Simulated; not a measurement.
`BrB1BC1` + `OC(F)(F)F` → `OB1BC1` + `FC(F)(F)Br`  (formal exchange of groups at a B–Br bond)

Calculated with an electronic-structure code (gas phase, PBE0-D4/def2-TZVP geometries, no zero-point term in ΔE). CCSD(T)/CBS is the MP2 limit (def2-TZVPP, def2-QZVPP) plus CCSD(T) − MP2 in def2-TZVPP, frozen cores. Functionals use def2-TZVPP. For Br outer-core shells are correlated without core-valence functions, which leaves a few kJ/mol of doubt a bond. Scalar relativity is left out up to krypton. One conformer a species, not always the lowest. Close contacts that the SMILES don't draw, and that count in the energies: H···B 1.49 Å in `BrB1BC1`.

`BrB1BC1`:

Z-matrix (Å, degrees):
```
B
B 1 1.533
C 1 1.601 2 56.0
Br 1 1.900 2 167.2 3 180.0
H 1 1.485 2 98.8 3 0.2
H 2 1.179 1 161.7 3 179.6
H 3 1.088 1 164.6 2 -179.5
```

`OC(F)(F)F`:

Cartesian coordinates in Å:
```
O 0.304 1.018 0.248
C -0.230 -0.158 -0.112
F 0.487 -0.771 -1.064
F -1.446 0.058 -0.575
F -0.310 -1.015 0.915
H 1.194 0.869 0.587
```

`OB1BC1`:

```xyz
8

O    -0.527    1.792   -0.091
B    -0.232    0.549    0.308
B    -0.002   -0.887    0.805
C     0.408   -0.688   -0.614
H    -1.168    2.226    0.479
H     0.391   -1.681    1.588
H     1.187   -1.270   -1.103
H    -0.057   -0.041   -1.373
```

`FC(F)(F)Br`:

Cartesian coordinates in Å:
```
F 0.941 -0.943 0.294
C 0.033 -0.063 -0.089
F -0.999 -0.710 -0.599
F 0.556 0.710 -1.023
Br -0.532 1.006 1.417
```

```
        level  ΔE (kJ/mol)
 CAM-B3LYP-D4         -0.4
HF/def2-TZVPP         16.5
```

Task: What does CCSD(T)/CBS give? (Best estimate.)

Result: The calculation gave: +10.5 kJ/mol. The listed levels differ from it by -10.9, 6.0 kJ/mol.

Largest T1 diagnostic among the species: 0.013.

From PBE to PBE0 (25 % exact exchange), in def2-TZVPP and without D4, ΔE moves by +11.8 kJ/mol. At CCSD(T), def2-SVP lies +13.0 kJ/mol from the extrapolated value and def2-TZVPP +2.2 kJ/mol. Leaving LDA and LC-ωPBE aside and taking each functional with its dispersion term where it has one, the values, not all of them listed here, spread over 36.4 kJ/mol, from BLYP-D4 to PBE-QIDH. LDA lies +7.0 kJ/mol from PBE without D4.

CCSD(T)/CBS has its own doubt, a few kJ/mol and more with outer-core shells, so smaller differences from it don't rank the levels.

Wall times of runs on species here (5 to 8 atoms): PBE0-D4/def2-TZVPP single point (4 runs), 1.4 to 3.5 s each on 2 to 4 threads; CAM-B3LYP-D4/def2-TZVPP single point (4 runs), 1.6 to 4.2 s each on 2 to 4 threads; BLYP-D4/def2-TZVPP single point (4 runs), 0.95 s to 2.4 min each on 2 to 4 threads; MP2/def2-QZVPP single point (3 runs), 10 to 22 s each on 2 threads; CCSD(T)/def2-QZVPP single point, 17 s on one NVIDIA H100 GPU, with 2 threads; PBE0-D4/def2-TZVP vibrational analysis (4 runs), 26 s to 2.1 min each on 2 to 4 threads. They ran on Arm Neoverse V1 or Arm Neoverse V2 (where recorded). Some hosts and some GPUs were shared, and the program was a development build.
